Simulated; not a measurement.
C2H8MgN2: where a starting geometry ends

The starting geometry of this gas-phase singlet was optimised with GFN2-xTB.

```xyz
13

C    -1.5216   -1.3246   -0.0411
C     1.0056    2.4049   -0.0039
Mg    0.7110    0.6769   -1.1515
N    -0.3484   -0.8372   -0.6946
N     0.8585   -1.2740   -0.0319
H    -1.5851   -1.0116    1.0217
H    -1.5602   -2.4280   -0.0629
H    -2.3957   -0.9416   -0.5658
H     0.7822   -1.1033    0.9826
H     1.9247    2.3048    0.5697
H     0.9295   -2.2955   -0.1313
H     0.1705    2.4633    0.6922
H     1.0495    3.3312   -0.5683
```

Task: Where would you expect an optimisation with PBE0-D4/def2-SVP to take it?

Result: It keeps its bonds.

The energy falls by 0.64 eV over 13 steps:

| step | E − E(last) (eV) |
| --- | --- |
| 1 | 0.640 |
| 2 | 0.407 |
| 4 | 0.191 |
| 5 | 0.114 |
| 6 | 0.052 |
| 8 | 0.003 |
| 9 | 0.003 |
| 10 | 0.001 |
| 12 | 0.000 |
| 13 | 0.000 |

Final geometry (Å):

```xyz
13

C    -1.6692   -1.6798   -0.1379
C     1.2747    2.7917   -0.1080
Mg    0.4123    0.8880   -0.0315
N    -0.6299   -0.7158   -0.0392
N     0.6418   -1.2638    0.3240
H    -1.8629   -2.2192    0.8182
H    -1.4735   -2.4629   -0.9068
H    -2.6076   -1.1774   -0.4206
H     0.6228   -1.7390    1.2360
H     2.3348    2.7788    0.1980
H     0.9800   -1.9625   -0.3507
H     0.7577    3.5052    0.5569
H     1.2395    3.2220   -1.1238
```

The end wasn't checked by frequencies. Run with an electronic-structure code, 27 s on 2 threads of Intel(R) Xeon(R) Platinum 8488C (Sapphire Rapids), on a shared host.
